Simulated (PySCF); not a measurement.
Br4Sn, charge +1, doublet, at a GFN2-xTB geometry (such geometries of metal compounds can be far from the true shape) (a state made from the parent by changing its charge; the spin is typed, not shown lowest) (all electrons, no relativity).

Here is a job for PySCF.
```python
from pyscf import gto, scf, dft

mol = gto.M(
    atom='''
Br   -0.93076713    2.30195457   -0.78691155
Sn   -0.00000000    0.00000000    0.00000000
Br   -1.79287922   -1.84566072   -0.40456481
Br    0.56929514    0.11573464    2.53910626
Br    2.15435121   -0.57202850   -1.34762990
''',
    basis='sto-3g',
    charge=1,
    spin=1,
    verbose=4,
)

mf = dft.UKS(mol)
mf.xc = 'pbe0'
mf.kernel()
```

Question: Give the total energy at the level PBE0/STO-3G run with PySCF.

Answer: -16148.1279 Eh

Question: Estimate the <S^2> that PBE0/STO-3G returns for this input.

Answer: 0.752

Question: Give the HOMO energy at the level PBE0/STO-3G.

Answer: -10.78 eV

These values belong to the state on which the SCF converged, which isn't shown to be the lowest.
